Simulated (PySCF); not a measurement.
# A parent and its derivatives

Level of theory: TDDFT B3LYP/def2-SVPD, vertical, gas phase, core orbitals frozen in the response (PySCF). Geometries: GFN2-xTB; one conformer of each isolated species. Triplets are in the Tamm–Dancoff approximation. 'Strongest' means the level of largest summed f among the lowest 8 singlets; it needn't be the same kind of state in each.

Parent: `N#C[C@H]1CC[SiH2]OC1`, with lowest singlet excitation energy 6.78 eV, energy of the strongest computed level 7.72 eV, LUMO energy -0.18 eV, lowest triplet energy 6.47 eV. Its spectrum: 6.78 eV (f 0.001); 7.16 eV (f 0.006); 7.28 eV (f 0.008); 7.54 eV (f 0.003); 7.68 eV (f 0.017).

Task: How do these changes move the values? Si replaced by C (`N#C[C@H]1CCCOC1`); C replaced by Si (`N#C[C@H]1CC[SiH2]O[SiH2]1`); C-C bond made double (`N#CC1=CC[SiH2]OC1`); C replaced by Si (`N#C[Si@H]1CC[SiH2]OC1`); C-C bond made double (`N#C[C@@H]1C=C[SiH2]OC1`); O replaced by S (`N#C[C@H]1CC[SiH2]SC1`); C replaced by Si (`N#C[C@H]1CO[SiH2]C[SiH2]1`); CH2 replaced by C=O (`N#C[C@@H]1CO[SiH2]CC1=O`); CH2 replaced by C=O (`N#C[C@@H]1CO[SiH2]C(=O)C1`).

Result: 

```json
{"change": "Si replaced by C", "SMILES": "N#C[C@H]1CCCOC1", "Δ S1 (eV)": "+0.16", "Δ strongest (eV)": "-0.41", "Δ LUMO (eV)": "+0.32", "Δ T1 (eV)": "-0.01"}
{"change": "C replaced by Si", "SMILES": "N#C[C@H]1CC[SiH2]O[SiH2]1", "Δ S1 (eV)": "-0.34", "Δ strongest (eV)": "-0.34", "Δ LUMO (eV)": "-0.34", "Δ T1 (eV)": "-0.25"}
{"change": "C-C bond made double", "SMILES": "N#CC1=CC[SiH2]OC1", "Δ S1 (eV)": "-1.27", "Δ strongest (eV)": "-2.21", "Δ LUMO (eV)": "-1.55", "Δ T1 (eV)": "-2.91"}
{"change": "C replaced by Si", "SMILES": "N#C[Si@H]1CC[SiH2]OC1", "Δ S1 (eV)": "-0.83", "Δ strongest (eV)": "-1.60", "Δ LUMO (eV)": "-0.60", "Δ T1 (eV)": "-0.89"}
{"change": "C-C bond made double", "SMILES": "N#C[C@@H]1C=C[SiH2]OC1", "Δ S1 (eV)": "-0.86", "Δ strongest (eV)": "-1.09", "Δ LUMO (eV)": "-1.06", "Δ T1 (eV)": "-2.18"}
{"change": "O replaced by S", "SMILES": "N#C[C@H]1CC[SiH2]SC1", "Δ S1 (eV)": "-1.29", "Δ strongest (eV)": "-0.86", "Δ LUMO (eV)": "-0.19", "Δ T1 (eV)": "-1.39"}
{"change": "C replaced by Si", "SMILES": "N#C[C@H]1CO[SiH2]C[SiH2]1", "Δ S1 (eV)": "0.00", "Δ strongest (eV)": "-0.26", "Δ LUMO (eV)": "-0.21", "Δ T1 (eV)": "-0.16"}
{"change": "CH2 replaced by C=O", "SMILES": "N#C[C@@H]1CO[SiH2]CC1=O", "Δ S1 (eV)": "-2.45", "Δ strongest (eV)": "-1.34", "Δ LUMO (eV)": "-1.54", "Δ T1 (eV)": "-2.65"}
{"change": "CH2 replaced by C=O", "SMILES": "N#C[C@@H]1CO[SiH2]C(=O)C1", "Δ S1 (eV)": "-3.48", "Δ strongest (eV)": "-1.15", "Δ LUMO (eV)": "-1.95", "Δ T1 (eV)": "-3.80"}
```

S1 falls most with CH2 replaced by C=O (-3.48 eV), and it rises most with Si replaced by C (+0.16 eV). S1 is simply the lowest singlet of each species and needn't be the same kind of state throughout. Over these 9 changes the shifts of S1 and of the HOMO–LUMO gap correlate with r = 0.94.

Cost: 10 timed runs behind this (TDDFT B3LYP/def2-SVPD; inputs of 15 to 17 atoms) took 49 s to 2.8 min of wall time each (median 2.2 min), on one thread of Arm Neoverse V1 or Intel Xeon at 2.5 GHz. The hosts were shared with other jobs, which can slow a run.
